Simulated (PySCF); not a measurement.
C4H12Zr, SMILES [CH3][Zr]([CH3])([CH3])[CH3], multiplicity 1.

Coordinates come from a PBE0-D3(BJ)/def2-SVP optimisation. The multiplicity is an assumed one; other spin states were not compared. The def2 effective core potentials stand for the cores of Zr; spin–orbit coupling is left out.

Two levels are set side by side: TDA-PBE/def2-SVPD (PySCF) and TDA-ωB97X/def2-SVPD (PySCF). Vertical, same geometry. The lowest singlet is HOMO→LUMO+1 90 % with PBE and HOMO→LUMO+1 81 % with the other functional; states are paired by order. Differences are taken from unrounded values.

```
quantity                              TDA-PBE
------------------------------------  -------
lowest singlet excitation (eV)           4.37
lowest triplet excitation (TDA) (eV)     4.12
```

Question: These are the TDA-PBE values. What does TDA-ωB97X give? (An estimate is asked for; the answer gives what the named calculation found.)

Answer: 
| quantity | TDA-ωB97X | TDA-PBE minus TDA-ωB97X |
|---|---|---|
| lowest singlet excitation (eV) | 5.08 | -0.71 |
| lowest triplet excitation (TDA) (eV) | 4.81 | -0.69 |

Functionals without exact exchange tend to place singlet excitations lower, as here. Differences between two approximate levels are no errors against the true value.

Rough cost on one machine, each run with all the roots and properties that it gave: TDA-ωB97X against TDA-PBE about 5 times.
